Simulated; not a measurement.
C2H6GaNSi (`C/N=[C]1/[SiH2][GaH]1`). The species carries charge 0 and has multiplicity 1.

```xyz
11

C     0.8682    1.1308    1.4630
N     0.0167    1.1550    0.3030
C    -0.4272    0.0986   -0.1969
Si   -1.3758   -0.5392   -1.6936
Ga    0.3755   -1.7381   -0.6530
H     0.3866    1.6969    2.2651
H     1.8067    1.6424    1.2330
H     1.0776    0.1077    1.8079
H    -1.8197    0.2369   -2.8974
H    -2.5654   -1.1499   -1.0288
H     1.6568   -2.6412   -0.6022
```

(1) What are the harmonic wavenumbers in cm⁻¹ at PBE0-D4/def2-TZVP (finite differences of forces, unscaled)? (An estimate is asked.)

(2) Is this a minimum?

(3) Give the ideal-gas thermochemistry at 298.15 K and 1 bar (rigid rotor, harmonic oscillator; point group C1, symmetry number 1).

(4) Rotational constants (cm⁻¹)?

## Answers

(1) The program gave: 115, 161, 177, 225, 290, 315, 352, 390, 424, 472, 625, 673, 723, 904, 1026, 1106, 1138, 1413, 1463, 1475, 1720, 1933, 2136, 2184, 2981, 3090, 3110.

(2) Yes, all 27 modes are real.

(3) Zero-point energy 183.2 kJ/mol; H(298) − E = 206.3 kJ/mol; entropy 363.2 J/(mol·K), of which translation 170.7, rotation 117.2, vibration 75.3; G(298) − E = 98.0 kJ/mol.

(4) 0.1125, 0.06596, 0.0427.

Wall-clock times of runs on this molecule (11 atoms): PBE0-D4/def2-TZVP relaxation, 71 s; PBE0-D4/def2-TZVP vibrational analysis, 3.5 min. They ran on 4 threads of AMD EPYC 7B13. The hosts were shared, so the times are rough. The program was a development build.
